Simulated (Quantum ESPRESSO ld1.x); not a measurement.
Task: The mean radii <r> (bohr) of the occupied orbitals of an atom or ion are listed with their occupations. Method: scalar-relativistic Kohn-Sham, revPBE, spin-unpolarised, spherical densities, point nucleus; computed with ld1.x of Quantum ESPRESSO 7.5.

| orbital | occ. | <r> |
|---|---|---|
| 1s | 2 | 0.01236 |
| 2s | 2 | 0.05156 |
| 2p | 6 | 0.04891 |
| 3s | 2 | 0.1277 |
| 3p | 6 | 0.1311 |
| 3d | 1 | 0.1176 |

Name the element and its charge.

Result: Z = 98, californium, charge +79: Cf79+ in [Ar] 3d1. The 1s radius gives Z: for a bare nucleus <r> = (2 gamma + 1)/(2Z) with gamma = sqrt(1 - (Z/c)^2), 0.01223 bohr for Z = 98, and screening makes it slightly larger (0.01236 here). The occupations add up to 19, and the charge is Z minus that.

Timing: the run behind this took 1.3 s of wall time on one thread of Intel Xeon at 2.6 GHz. The host was shared with other jobs.
